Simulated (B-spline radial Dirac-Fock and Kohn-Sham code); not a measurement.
# Magnetic form factor of the 6d shell of U

System: atomic uranium in the configuration 1s2 2s2 2p6 3s2 3p6 3d10 4s2 4p6 4d10 4f14 5s2 5p6 5d10 5f3 6s2 6p6 6d3 (not the ground configuration).

The run's input, task.json:

```json
{"items": [{
  "Z": 92,
  "q": 0,
  "cfg": [[1, 0, 2], [2, 0, 2], [2, 1, 6], [3, 0, 2], [3, 1, 6], [3, 2, 10], [4, 0, 2], [4, 1, 6], [4, 2, 10], [4, 3, 14], [5, 0, 2], [5, 1, 6], [5, 2, 10], [5, 3, 3], [6, 0, 2], [6, 1, 6], [6, 2, 3]],
  "A": 238,
  "rrms": 5.8571,
  "do": ["scatter"],
  "s": [0.0, 0.05, 0.1, 0.15, 0.2, 0.25, 0.3, 0.35, 0.4, 0.45, 0.5, 0.6, 0.7, 0.8, 0.9, 1.0, 1.1, 1.2, 1.4, 1.6, 1.8, 2.0, 2.5, 3.0, 3.5, 4.0, 5.0, 6.0],
  "pz": [0, 0.1, 0.2, 0.3, 0.4, 0.5, 0.6, 0.8, 1.0, 1.2, 1.4, 1.6, 1.8, 2.0, 2.5, 3.0, 4.0, 5.0, 7.0, 10.0, 15.0, 20.0, 30.0, 40.0, 60.0, 100.0],
  "hv_scatter": [2000, 5000, 8047.8, 17479.3, 20000, 50000, 200000, 500000]
}]}
```

Run with: `python xray_run.py task.json out`

The computed values come from a B-spline atomic structure program: Dirac-Fock densities. ⟨j_K⟩ is the integral of the 6d radial density with the spherical Bessel function j_K(4πsr), s = sin θ/λ.

| s (Å⁻¹) | ⟨j0⟩ | ⟨j2⟩ | ⟨j4⟩ |
| --- | --- | --- | --- |
| 0 | 1.0000 | 0.0000 | 0.0000 |
| 0.05 | 0.7452 | 0.0939 | 0.0056 |
| 0.1 | 0.3370 | 0.1960 | 0.0415 |
| 0.15 | 0.0925 | 0.1944 | 0.0819 |
| 0.2 | -0.0045 | 0.1432 | 0.0992 |
| 0.25 | -0.0271 | 0.0882 | 0.0957 |
| 0.3 | -0.0210 | 0.0458 | 0.0810 |
| 0.35 | -0.0081 | 0.0184 | 0.0625 |
| 0.4 | 0.0030 | 0.0032 | 0.0446 |
| 0.45 | 0.0097 | -0.0033 | 0.0293 |
| 0.5 | 0.0123 | -0.0045 | 0.0175 |
| 0.6 | 0.0099 | -0.0005 | 0.0035 |
| 0.7 | 0.0045 | 0.0041 | -0.0011 |
| 0.8 | 0.0004 | 0.0060 | -0.0008 |
| 0.9 | -0.0014 | 0.0057 | 0.0009 |
| 1 | -0.0015 | 0.0042 | 0.0026 |
| 1.1 | -0.0007 | 0.0024 | 0.0035 |
| 1.2 | 0.0003 | 0.0010 | 0.0036 |
| 1.4 | 0.0017 | -0.0004 | 0.0026 |
| 1.6 | 0.0017 | -0.0003 | 0.0011 |

Radial moments of the shell: ⟨r²⟩ = 16.59, ⟨r⁴⟩ = 586.7, ⟨r⁶⟩ = 38280 in powers of bohr.
